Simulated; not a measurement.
Species: Og. Configuration: [Rn] 5f14 6d9 7s2 7p6 7d1 (a chosen configuration; the ground configuration is not known). All-electron calculation, Dirac Kohn-Sham, PBEsol, spin-unpolarised, spherical densities, point nucleus; open shells are shared between the two j in proportion to 2j + 1. Program: a radial shooting solver on a logarithmic mesh with Libxc functionals.

Normalised radial functions P(r) = r R(r) (large component), r in bohr:

r           6d5/2
0.000862   0.0000
0.001226   0.0000
0.001743   0.0001
0.002478   0.0003
0.003524   0.0008
0.005011   0.0021
0.007124   0.0053
0.01013    0.0130
0.0144     0.0304
0.02048    0.0662
0.02912    0.1298
0.04141    0.2181
0.05888    0.2850
0.08372    0.2232
0.1181    -0.0408
0.1679    -0.3497
0.2388    -0.2529
0.3395     0.3094
0.4828     0.5220
0.6865    -0.1474
0.9761    -0.9140
1.388     -0.9485
1.973     -0.4981
2.806     -0.1437
3.99      -0.0209
5.673     -0.0012
8.067     0.0000
11.47     0.0000
16.31     0.0000
23.19     0.0000

6d5/2: eigenvalue -39.668 eV, 3 radial nodes at r = 0.113, 0.284, 0.648 bohr, <r> = 1.32 bohr, 90 % of the charge inside 1.92 bohr.

The calculation behind this took 0.3 s of wall time on one thread (processor not recorded).
